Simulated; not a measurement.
Series CpTiX3: PBE-D4/def2-SVP single points on relaxed structures, gas phase. Binding counts from free atoms in the multiplicity of their measured ground term, without zero-point energy. Names give formal oxidation states. The structures are stationary points that may keep the symmetry of their start.

| species | atoms | state | geometry | HOMO (eV) | LUMO (eV) | gap (eV) | binding per atom (eV) | point group (within 0.1 Å) |
| --- | --- | --- | --- | --- | --- | --- | --- | --- |
| TiCpF3 (C5H5F3Ti) | 14 | singlet | r2SCAN-D4/def2-SVP | -6.71 | -2.94 | 3.77 | 5.27 | – |
| TiCp(NH2)3 (C5H11N3Ti) | 20 | singlet | B3LYP-D4/def2-SVP | -4.93 | -1.19 | 3.73 | 4.54 | – |
| TiCp(OEt)3 (C11H20O3Ti) | 35 | singlet | PBE-D4/def2-SVP | -5.42 | -1.84 | 3.58 | 4.64 | – |

The gap (eV) runs from 3.58 (TiCp(OEt)3) to 3.77 (TiCpF3).

Cost: 10 of the runs behind this took 3.3 s to 2.3 min of wall time each (median 13 s), on 2 to 4 threads of various AMD EPYC and Arm Neoverse processors, plus one NVIDIA H100 GPU for 3 of the runs. Shared hosts and GPUs; development build.
